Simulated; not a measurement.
C2H10Al2, singlet, at a GFN2-xTB geometry (such geometries of metal compounds can be far from the true shape); the program with R2SCAN/6-31G*.

Starting point, a job that works:

Input for the program:
Input:
```yaml
crystal:
  periodic: [false, false, false]
  atoms:
    - {symbol: Al, position_ang: [1.28736537, -0.01642584, 0.22825477]}
    - {symbol: Al, position_ang: [-1.29083694, 0.01525372, 0.20781473]}
    - {symbol: C, position_ang: [0.02296813, 1.65687461, -0.32912975]}
    - {symbol: H, position_ang: [0.89539828, 2.29703449, -0.10511443]}
    - {symbol: H, position_ang: [-0.83691170, 2.31832018, -0.11884823]}
    - {symbol: H, position_ang: [0.03035899, 1.54625732, -1.43281829]}
    - {symbol: H, position_ang: [1.69750573, -0.02562045, 1.72313156]}
    - {symbol: H, position_ang: [2.40877121, -0.02718069, -0.84858799]}
    - {symbol: C, position_ang: [-0.01765425, -1.65508046, -0.33835543]}
    - {symbol: H, position_ang: [-0.89351296, -2.29639794, -0.13170284]}
    - {symbol: H, position_ang: [0.83879701, -2.31768363, -0.11796905]}
    - {symbol: H, position_ang: [-0.00747711, -1.53853160, -1.44141118]}
    - {symbol: H, position_ang: [-1.72472561, 0.01643009, 1.69600003]}
    - {symbol: H, position_ang: [-2.39495672, 0.03184494, -0.88667205]}
basis:
  gaussian:
    orbitals: 6-31G*
hamiltonian:
  xc: r2scan
```

It converges to -566.91966 Eh.

Edit:
```diff
   xc: r2scan
+kpoints:
+  mp_grid: {grid: [1, 1, 1]}
```

Problem. Predict the outcome of the edited job.

Solution. A plane-wave key was typed in a Gaussian-basis run. The program stops before any SCF cycle: `Error: invalid value for 'basis.gaussian': such a run doesn't read kpoints; remove what it names`.

Edit:
```diff
 crystal:
-  periodic: [false, false, false]
   atoms:
```

Problem. What does the program do after this edit?

Solution. periodic was left out. The program stops before any SCF cycle: `Error: YAML parse error: error: line 2 column 3: crystal: missing field 'lattice' (a structure is typed as 'lattice' and 'atoms', a molecule's as 'atoms' in Å alone, or read from a run's directory, 'checkpoint')`.

Edit:
```diff
   xc: r2scan
+accuracy: tight
```

Problem. What happens when this is run?

Solution. accuracy has a value that isn't offered. The program stops before any SCF cycle: `Error: YAML parse error: error: line 23 column 1: unknown variant 'tight', expected one of low, medium, high`.

Edit:
Input:
```diff
 hamiltonian:
-  xc: r2scan
+  xc: r2can
```

Problem. Predict the outcome of the edited job.

Solution. The functional is misspelt as r2can. The program stops before any SCF cycle: `Error: YAML parse error: error: line 22 column 7: hamiltonian.xc: unknown variant 'r2can', expected one of 'lda', 'lda-pw', 'pw92', 'pbe', 'pbesol', 'rpbe', 'revpbe', 'blyp', 'pbe0', 'revpbe0', 'b3lyp', 'b3lyp5', 'hse06', 'wpbeh', 'hiss', 'lc_wpbe', 'cam_b3lyp`.
